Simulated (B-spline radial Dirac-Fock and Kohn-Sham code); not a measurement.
Characteristic X-ray lines: Fm

System: the Fm atom in the configuration 1s2 2s2 2p6 3s2 3p6 3d10 4s2 4p6 4d10 4f14 5s2 5p6 5d10 5f10 6s2 6p6 6d2 7s2 (not the ground configuration).

These are calculated numbers from a radial B-spline solver; the model is multi-electron Dirac-Fock with separately optimised hole states, Breit and Lamb-shift corrections added in first order. A line energy is the difference of two single-hole energies; the list is a selection of electric-dipole transitions between resolved j subshells. Correlation energy is missing from these numbers.

| line | energy (eV) | wavelength (Å) |
| --- | --- | --- |
| K-P3 | 141903.4 | 0.087372 |
| K-P2 | 141886.7 | 0.087383 |
| K-O3 | 141640.7 | 0.087534 |
| K-O2 | 141545.0 | 0.087593 |
| K-N3 | 140533.6 | 0.088224 |
| K-N2 | 140158.6 | 0.088460 |
| K-M3 | 136502.6 | 0.090829 |
| K-M2 | 135132.6 | 0.091750 |
| K-L3 | 121052.1 | 0.10242 |
| K-L2 | 115277.6 | 0.10755 |
| L1-P3 | 27569.3 | 0.44972 |
| L1-P2 | 27552.7 | 0.44999 |
